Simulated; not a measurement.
CuBr2(NCMe)2 (C₄H₆Br₂CuN₂). The state is a doublet with charge 0. Geometry PBE-D4/def2-SVP; atoms count from 1.

```xyz
15

Cu   -0.373   -0.189    1.214
Br   -2.389    0.218    2.357
N    -1.237   -0.814   -0.521
C    -2.074   -1.246   -1.213
C    -3.159   -1.777   -2.016
H    -4.075   -1.846   -1.393
H    -2.905   -2.788   -2.393
H    -3.363   -1.113   -2.880
Br    0.782   -1.172    3.014
N     1.209    0.881    0.514
C     2.257    1.395    0.550
C     3.573    1.996    0.665
H     4.179    1.789   -0.240
H     4.090    1.572    1.549
H     3.486    3.094    0.793
```

Problem. Estimate the Mulliken populations from the PBE0/def2-TZVP orbitals of the program.

Solution. 
```
atom  charge (e)  spin (α − β)  d electrons
 Cu1        0.23          0.44         9.57
 Br2       -0.38          0.26            –
  N3        0.05          0.01            –
  C4       -0.08          0.01            –
  C5       -0.26          0.00            –
  H6        0.19          0.00            –
  H7        0.18          0.00            –
  H8        0.18          0.00            –
 Br9       -0.38          0.26            –
 N10        0.05          0.01            –
 C11       -0.08          0.01            –
 C12       -0.26          0.00            –
 H13        0.18          0.00            –
 H14        0.19          0.00            –
 H15        0.18          0.00            –
```
Mulliken values depend strongly on the basis.

Problem. Where does the spin sit?

Solution. Summed by element: Cu 0.44, Br 0.52, N 0.02, C 0.01, H 0.00, of 1 unpaired in all. Largest on single atoms: Cu1 0.44, Br2 0.26, Br9 0.26.

Problem. And the Mayer bond orders between heavy atoms (over 0.3)?

Solution. Cu1–Br2 0.83 (2.35 Å); Cu1–N3 0.44 (2.04 Å); Cu1–Br9 0.83 (2.35 Å); Cu1–N10 0.45 (2.03 Å); N3–C4 2.76 (1.17 Å); C4–C5 1.00 (1.45 Å); N10–C11 2.76 (1.17 Å); C11–C12 1.00 (1.45 Å).
